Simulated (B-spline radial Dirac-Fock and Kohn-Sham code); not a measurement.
EELS cross sections of the W M4 (3d3/2) edge

System: the W atom, configuration [Xe] 4f14 5d4 6s2. Calculated with a radial B-spline solver, using the first Born approximation with generalised oscillator strengths from a Dirac-Hartree-Slater potential (longitudinal and transverse terms; continuum final states only, so no white lines or fine structure). The edge is taken at 1872.0 eV (tabulated value).

Input file task.json (cfg lists n, l and occupation; rrms is the nuclear radius in fm):

```json
{"items": [{
  "Z": 74,
  "q": 0,
  "cfg": [[1, 0, 2], [2, 0, 2], [2, 1, 6], [3, 0, 2], [3, 1, 6], [3, 2, 10], [4, 0, 2], [4, 1, 6], [4, 2, 10], [4, 3, 14], [5, 0, 2], [5, 1, 6], [5, 2, 4], [6, 0, 2]],
  "A": 184,
  "rrms": 5.3658,
  "do": "eels",
  "beams": [[60, 10], [60, 50], [80, 5], [80, 100], [100, 50], [120, 5], [120, 10], [120, 20], [120, 50], [200, 10], [200, 50], [200, 100], [300, 5], [300, 100]],
  "edges": {"M4": 1872.0}
}]}
```

Launch: `python xray2_run.py task.json out`

Generalised oscillator strength df/dE of the whole subshell in 10⁻³ per eV, against momentum transfer:

```tsv
q (1/a₀)	30 eV above	80 eV above	200 eV above	250 eV above
0.0400	2.60	3.48	3.14	2.96
0.0527	2.60	3.48	3.14	2.96
0.0695	2.59	3.48	3.14	2.96
0.0916	2.59	3.48	3.14	2.96
0.121	2.59	3.48	3.14	2.95
0.159	2.59	3.48	3.13	2.95
0.210	2.59	3.48	3.13	2.95
0.277	2.59	3.48	3.13	2.95
0.365	2.59	3.48	3.13	2.95
0.481	2.58	3.47	3.13	2.95
0.634	2.58	3.46	3.12	2.94
0.836	2.56	3.44	3.11	2.93
1.10	2.54	3.42	3.09	2.92
1.45	2.50	3.37	3.05	2.89
1.91	2.44	3.28	3.00	2.84
2.52	2.33	3.14	2.89	2.75
3.33	2.16	2.91	2.72	2.61
4.39	1.90	2.55	2.44	2.36
5.78	1.54	2.05	2.02	1.98
7.62	1.09	1.42	1.46	1.45
10.0	0.631	0.803	0.850	0.861
13.2	0.286	0.350	0.378	0.387
17.5	0.106	0.127	0.138	0.141
23.0	0.0384	0.0458	0.0496	0.0509
30.3	0.0121	0.0140	0.0153	0.0158
40.0	0.00268	0.00294	0.00320	0.00330
```

As q goes to zero the values tend to the optical oscillator strength. At 250 eV above the edge the largest value on this grid is at q = 0.0400 per a₀; a free electron at rest would take up the loss of 2122 eV at q = 12.5 per a₀, where the Bethe ridge forms once the loss is well above the edge energy.
